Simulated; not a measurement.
Reaction: BNH6 (SMILES [NH3+][BH3-]) → BNH5 (SMILES [BH3-][NH2+], doublet) + H (doublet) (the H-N bond breaks)
Each species at its own B3LYP-D3(BJ)/def2-TZVP minimum.

Wanted: bond dissociation energy (electronic), in kJ/mol. Radicals and triplets start from unrestricted determinants; spin-orbit coupling is neglected. CBS(X,Y): correlation extrapolated as X^-3, Hartree-Fock from the larger set. A bracket is a step between two methods taken in the basis named. Functionals run without relativity, which enters their misses. Double hybrids freeze cores in their MP2 part. '+ core + X2C': CCSD(T) terms for core correlation (cc-pwCVTZ) and scalar relativity (cc-pVTZ-DK). For partners of very few electrons the exact lower level stands in for a higher one. The UHF reference of H5BN ([BH3-][NH2+], doublet) is spin-contaminated (<S^2> up to 0.04 over the pure value in the sets run).

CCSD(T)/CBS(cc-pVTZ,cc-pVQZ) + [CCSDT(Q) - CCSD(T)]/cc-pVTZ + core + X2C gives 437.3 kJ/mol.

Task: How far off this value is PBE/def2-TZVPD, in which direction, and how far these levels: B3LYP/def2-TZVPD, PBE0/def2-TZVPD, wB97M-V/def2-TZVPD, B2PLYP/def2-TZVPD, CCSD(T)/CBS(cc-pVTZ,cc-pVQZ) + core + X2C?

Result: PBE gives 380.3 kJ/mol, 57.0 kJ/mol below it. Differences of the others: B3LYP/def2-TZVPD -35.7; PBE0/def2-TZVPD -37.0; wB97M-V/def2-TZVPD -15.2; B2PLYP/def2-TZVPD -24.1; CCSD(T)/CBS(cc-pVTZ,cc-pVQZ) + core + X2C 1.5 kJ/mol.
